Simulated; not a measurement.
`C[SiH2]C(F)BF` + `C[SiH3]` → `FBC[SiH3]` + `C[SiH2]CF`  (formal exchange of groups at a B–C bond)

Computed with an electronic-structure code on PBE0-D4/def2-TZVP structures; ΔE is electronic, products minus reactants. CCSD(T)/CBS is the MP2 limit (def2-TZVPP, def2-QZVPP) plus CCSD(T) − MP2 in def2-TZVPP, frozen cores. This one scheme is used for every species. DFT in def2-TZVPP. B3LYP here is the variant with VWN-RPA as its local correlation; programs differ in this. Each species was taken in one conformer, which may not be the lowest.

```csv
level,ΔE (kcal/mol),difference from CCSD(T)/CBS
PBE-D4,-1.8,0.7
PBE0-D4,-2.2,0.3
B3LYP-D4,-1.8,0.7
ωB97X-V,-2.0,0.5
PBE,-2.1,0.4
r2SCAN,-2.0,0.5
PBE0,-2.5,0.0
MP2/def2-TZVPP,-2.8,-0.3
MP2/def2-QZVPP,-2.9,-0.4
CCSD/CBS(def2),-2.7,-0.2
CCSD(T)/CBS,-2.5,0
```

Largest T1 diagnostic among the species: 0.012.

CCSD(T)/CBS has its own doubt, a few kJ/mol and more with outer-core shells, so smaller differences from it don't rank the levels.

Wall times of runs on species here: PBE0-D4/def2-TZVP vibrational analysis (3 runs), 18 s to 3.1 min each. They ran on 2 to 4 threads of Arm Neoverse V1 or Arm Neoverse V2. Shared hosts; development build.
